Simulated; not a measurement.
Reactions of C₂H₆F₂O₂Sn, SMILES `C[O][Sn]([F])([F])[O]C`.

Isolated molecules relaxed with PBE0-D4/def2-TZVP; ΔE leaves out vibrations. CBS: MP2 limit from def2 TZ/QZ plus the TZ coupled-cluster correction, frozen cores. Elements past krypton have def2 core potentials. For Ge, Mo, Se, Sn, Y outer-core shells are correlated without core-valence functions, which leaves a few kJ/mol of doubt a bond. Scalar relativity is left out up to krypton. Each species was taken in one conformer, which may not be the lowest.

**Question.** Order these by ΔE at CCSD(T)/CBS, lowest first. (Best estimate.)
A. `C[O][Sn]([F])([F])[O]C` + `[OH][Ge][OH]` → `C[O][Ge][OH]` + `C[O][Sn]([OH])([F])[F]`
B. `C[O][Sn]([F])([F])[O]C` + `[NH2][GeH2][F]` → `C[NH][GeH2][F]` + `C[O][Sn]([OH])([F])[F]`
C. `C[O][Sn]([F])([F])[O]C` + `F[Si](Cl)(Cl)[GeH3]` → `C[O][Sn]([F])([F])[GeH3]` + `CO[Si](F)(Cl)Cl`
D. `C[O][Sn]([F])([F])[O]C` + `C[C](C)(C)[Ge]([F])([F])[C](C)(C)C` → `C[O][Sn]([F])([O]C)[C](C)(C)C` + `C[C](C)(C)[Ge]([F])([F])[F]`
E. `C[O][Sn]([F])([F])[O]C` + `N=C=[Se]` → `CN=C=[Se]` + `C[O][Sn]([OH])([F])[F]`
F. `C[O][Sn]([F])([F])[O]C` + `[OH][Mo]([OH])([F])([F])([F])[Cl]` → `C[O][Sn]([OH])([F])[F]` + `C[O][Mo]([OH])([F])([F])([F])[Cl]`
G. `C[O][Sn]([F])([F])[O]C` + `[CH3][AlH][SiH2]F` → `C[O][Sn]([F])([F])[F]` + `CO[SiH2][AlH][CH3]`
H. `C[O][Sn]([F])([F])[O]C` + `[CH3][Y]([NH2])[F]` → `C[O][Sn]([NH2])([F])[F]` + `C[O][Y]([CH3])[F]`

**Answer.** C (-156.5 kJ/mol), H (-74.2 kJ/mol), F (-58.1 kJ/mol), E (-48.6 kJ/mol), D (-32.6 kJ/mol), B (-21.0 kJ/mol), A (-12.9 kJ/mol), G (+20.7 kJ/mol).

Largest T1 diagnostic: 0.025, for `[OH][Mo]([OH])([F])([F])([F])[Cl]`, so its coupled-cluster energy is less sure.

Wall-clock times of runs on species here (4 to 29 atoms): PBE0-D4/def2-TZVP relaxation (22 runs), 12 s to 4.3 min each on 2 to 11 threads, plus one NVIDIA H100 GPU for 9 of the runs; PBE0-D4/def2-TZVP vibrational analysis (16 runs), 19 s to 2.6 min each on 2 to 4 threads, plus one NVIDIA H100 GPU for 5 of the runs. They ran on various AMD EPYC and Arm Neoverse processors (where recorded). Some hosts and some GPUs were shared, and the program was a development build.
